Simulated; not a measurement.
The numbers below are computed, except where a source is named.
Question: Coulomb parameter of the 4d shell of the ruthenium ion Ru2+ in the model configuration [Kr] 4d4.5 5p1.5, as a second difference U = [E(n + 0.5) + E(n - 0.5) - 2 E(n)] / (0.5)^2 with all orbitals relaxed. "Bare": the charge of the atom changes with n. "Screened": the 5p shell takes up the change at fixed total charge, which measures U(4d,4d) + U(5p,5p) - 2 U(4d,5p). Code: a radial shooting solver on a logarithmic mesh with Libxc functionals. Model: Dirac Kohn-Sham, PBEsol, spin-unpolarised, spherical densities, finite nucleus; open shells are shared between the two j in proportion to 2j + 1; Fermi nuclear charge, rms radius 4.4809 fm. Estimate both.

Answer: U(bare) = 12.971 eV, U(screened by 5p) = 2.801 eV.

Timing: 5 timed runs behind this took 0.11 to 0.12 s of wall time each (median 0.11 s), on one thread (processor not recorded).
